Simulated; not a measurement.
Values are calculated unless marked as measured or tabulated.
Species: Ac I. Configuration: [Rn] 6d1 7s1.5 7d0.5 (fractional occupations, a model configuration). Code: a radial shooting solver on a logarithmic mesh with Libxc functionals. Model: scalar-relativistic Kohn-Sham, PBE, spin-polarised, spherical densities, finite nucleus; open shells are filled with parallel spins first (spin-orbit coupling, left out, can overturn this in heavy ions); Fermi nuclear charge, rms radius 5.6697 fm.

Local quantities along the radius. ELF = 1/(1 + alpha^2) is the electron localisation function; alpha = (tau - tau_W)/tau_unif compares the Pauli kinetic energy density with that of the uniform gas (summed over spins); s = |grad rho|/(2 (3 pi^2)^(1/3) rho^(4/3)) is the reduced gradient; r v_xc is r times the local exchange-correlation potential of spin up (hartree bohr). tau is taken from the large components.

r (bohr),ELF,alpha,s,r v_xc
0.0009719,1.000,0.02127,0.9400,-0.1595
0.001393,0.999,0.02497,0.7999,-0.1883
0.001997,0.999,0.03117,0.7069,-0.2281
0.002862,0.998,0.04230,0.6538,-0.2791
0.004102,0.996,0.06418,0.6365,-0.3394
0.00588,0.987,0.1129,0.6537,-0.4038
0.008428,0.946,0.2378,0.7013,-0.4624
0.01208,0.745,0.5848,0.7420,-0.5045
0.01731,0.388,1.255,0.6295,-0.5312
0.02482,0.399,1.228,0.3442,-0.6107
0.03557,0.689,0.6716,0.2998,-0.7903
0.05099,0.693,0.6662,0.4389,-0.8963
0.07308,0.368,1.311,0.4006,-0.8975
0.1047,0.563,0.8807,0.2065,-1.104
0.1501,0.664,0.7112,0.4093,-1.237
0.2152,0.299,1.529,0.2982,-1.131
0.3084,0.689,0.6722,0.2275,-1.476
0.4421,0.523,0.9547,0.5352,-1.374
0.6337,0.415,1.188,0.3461,-1.247
0.9083,0.627,0.7712,0.5190,-1.301
1.302,0.356,1.345,0.6028,-1.089
1.866,0.642,0.7474,0.6451,-1.096
2.675,0.376,1.289,1.035,-0.9311
3.834,0.302,1.519,1.107,-0.8306
5.495,0.379,1.281,2.043,-0.6347
7.876,0.006,13.27,3.538,-0.5028
11.29,0.018,7.388,0.1474,-0.5105
16.18,0.042,4.750,1.826,-0.5841
23.19,0.010,10.01,5.021,-0.4179
33.24,0.000,62.76,21.66,-0.2238

On this mesh the ELF has minima near r = 0.021, 0.073, 0.22, 0.53, 1.3, 3.2 bohr, which separate the shells, and maxima near 0.042 (0.74), 0.12 (0.70), 0.37 (0.70), 0.76 (0.63), 1.9 (0.64), 4.6 (0.42).

Cost: the run behind this needed 0.68 s on one thread of AMD EPYC 7R43. The host was shared with other jobs, which can slow a run.
